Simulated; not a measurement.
`C[O][Zn][O][SiH3]` + `CC[SiH2]O` → `O[SiH2]CC[SiH3]` + `C[O][Zn][OH]`  (formal exchange of groups at the Si–O bond)

Computed with an electronic-structure code on PBE0-D4/def2-TZVP structures; ΔE is electronic, products minus reactants. CBS: MP2 limit from def2 TZ/QZ plus the TZ coupled-cluster correction, frozen cores. Functionals use def2-TZVPP. Scalar relativity is left out up to krypton. One conformer a species, not always the lowest.

`C[O][Zn][O][SiH3]`:

```xyz
11

C    -1.166    1.600    2.099
O    -1.465    1.353    0.751
Zn   -0.682    0.158   -0.275
O    -0.052   -1.009   -1.424
Si    1.329   -1.634   -2.004
H    -0.133    1.939    2.249
H    -1.330    0.723    2.738
H    -1.828    2.396    2.457
H     1.046   -2.363   -3.270
H     1.940   -2.589   -1.036
H     2.341   -0.574   -2.285
```

`CC[SiH2]O`:

Cartesian coordinates in Å:
```
C 1.337 -0.607 0.340
C 0.474 -0.031 -0.780
Si -1.289 0.312 -0.266
O -1.381 1.397 0.977
H 0.921 -1.542 0.725
H 1.413 0.090 1.180
H 2.355 -0.817 0.003
H 0.911 0.899 -1.160
H 0.441 -0.721 -1.632
H -1.928 -0.976 0.139
H -2.051 0.920 -1.385
H -1.202 1.076 1.860
```

`O[SiH2]CC[SiH3]`:

Z-matrix (Å, degrees):
```
Si
C 1 1.874
O 1 1.650 2 113.3
H 1 1.494 2 108.1 3 123.1
H 1 1.484 2 109.5 3 -117.3
C 2 1.534 1 116.3 3 -72.9
H 2 1.096 1 107.9 3 52.1
H 2 1.098 1 106.0 3 164.9
H 3 0.959 1 117.3 2 68.0
Si 6 1.878 2 116.1 1 66.9
H 6 1.096 2 110.5 1 -55.9
H 6 1.097 2 110.3 1 -172.3
H 10 1.487 6 110.3 2 172.7
H 10 1.487 6 111.1 2 51.4
H 10 1.494 6 111.3 2 -68.5
```

`C[O][Zn][OH]`:

```xyz
8

C     1.030   -1.020   -0.554
O     0.770   -0.141    0.506
Zn   -0.608    0.954    0.617
O    -1.869    2.177    0.794
H     1.963   -1.553   -0.341
H     1.160   -0.503   -1.515
H     0.244   -1.776   -0.683
H    -2.690    1.861    1.174
```

(1) Is it downhill or uphill in electronic energy at CCSD(T)/CBS, and by how much? (Estimate.)

(2) What do these levels give: PBE-D4, ωB97X-V, BLYP, HF/def2-QZVPP, MP2/def2-QZVPP, CCSD/CBS(def2)? (Best estimate.)

Largest T1 diagnostic among the species: 0.017.

Results:

(1) Computed: Uphill: ΔE = +1.21 eV.

(2) The program gave: PBE-D4 0.99, ωB97X-V 1.20, BLYP 1.22, HF/def2-QZVPP 1.60, MP2/def2-QZVPP 1.23, CCSD/CBS(def2) 1.26 eV.

In def2-TZVPP, CCSD(T) changes the Hartree–Fock value by −0.36 eV (the triples alone add −0.05 eV) and MP2 by −0.35 eV. From PBE to PBE0 (25 % exact exchange), in def2-TZVPP and without D4, ΔE moves by +0.10 eV.

Wall times of runs on species here (8 to 15 atoms): PBE0-D4/def2-TZVPP single point (4 runs), 1.3 to 2.8 s each on 2 to 4 threads, plus one NVIDIA H100 GPU for 2 of the runs; wB97X-V/def2-TZVPP single point (4 runs), 3 to 7.5 s each on 2 to 4 threads, plus one NVIDIA H100 GPU for 2 of the runs; PBE0-D4/def2-TZVP relaxation (4 runs), 13 to 28 s each on 2 to 4 threads, plus one NVIDIA H100 GPU for 2 of the runs; PBE0-D4/def2-TZVP vibrational analysis (4 runs), 61 s to 2.1 min each on 2 to 4 threads, plus one NVIDIA H100 GPU for 2 of the runs. They ran on various AMD EPYC, Arm Neoverse and Intel Xeon processors. The hosts and some GPUs were shared, so the times are rough. The program was a development build.
